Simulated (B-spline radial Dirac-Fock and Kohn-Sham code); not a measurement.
## Ac 6d5/2: cross section and angular parameters

System: the Ac atom, configuration [Rn] 6d1 7s2; threshold 3.62 eV (orbital energy of the model). Model: Dirac-Hartree-Slater photoionisation with a Latter tail; cross sections with all multipoles, angular parameters from the dipole term and its interference with E2. Program: an atomic code on a B-spline grid.

| hν (eV) | σ (kb) | β | γ | δ |
| --- | --- | --- | --- | --- |
| 60 | 79.9 | 1.675 | -0.001 | -0.001 |
| 90.2 | 19.2 | 1.985 | 0.087 | 0.002 |
| 150 | 2.93 | 1.155 | 0.519 | -0.052 |
| 165 | 2.22 | 0.689 | 0.474 | -0.056 |
| 183 | 1.76 | 0.173 | 0.344 | -0.048 |
| 200 | 1.53 | -0.184 | 0.200 | -0.029 |
| 232 | 1.34 | -0.472 | 0.003 | 0.010 |
| 301 | 1.24 | -0.270 | -0.042 | 0.054 |
| 397 | 1.15 | 0.202 | 0.111 | 0.056 |
| 800 | 0.665 | 1.021 | 0.201 | 0.010 |
| 887 | 0.588 | 1.093 | 0.168 | 0.005 |
| 1486.9 | 0.274 | 1.330 | -0.009 | 0.001 |
| 2430 | 0.109 | 1.411 | -0.014 | 0.014 |
| 2740 | 0.0850 | 1.416 | 0.023 | 0.019 |
| 2940 | 0.0731 | 1.416 | 0.053 | 0.022 |
| 2984.4 | 0.0707 | 1.416 | 0.060 | 0.022 |
| 3010 | 0.0694 | 1.415 | 0.064 | 0.023 |
| 3440 | 0.0514 | 1.410 | 0.139 | 0.029 |
| 4000 | 0.0361 | 1.396 | 0.247 | 0.038 |
| 4650 | ? | ? | ? | ? |
| 4800 | 0.0230 | 1.371 | 0.409 | 0.051 |
| 5360 | 0.0173 | 1.351 | 0.520 | 0.060 |
| 5414.7 | 0.0169 | 1.349 | 0.531 | 0.061 |
| 5800 | 0.0141 | 1.334 | 0.606 | 0.067 |
| 8660 | 0.00459 | 1.228 | 1.099 | 0.116 |
| 9380 | 0.00363 | 1.203 | 1.204 | 0.129 |
| 9870 | 0.00312 | 1.187 | 1.272 | 0.138 |
| 11800 | 0.00181 | 1.126 | 1.513 | 0.172 |
| 12000 | 0.00172 | 1.120 | 1.536 | 0.175 |
| 13500 | 0.00118 | 1.077 | 1.696 | 0.201 |

Q: Give the values at 4650 eV.

A: σ = 0.0249 kb, β = 1.376, γ = 0.378, δ = 0.049.

Values without a named source are computed, but for edge energies of neutral atoms, which are taken from tables.
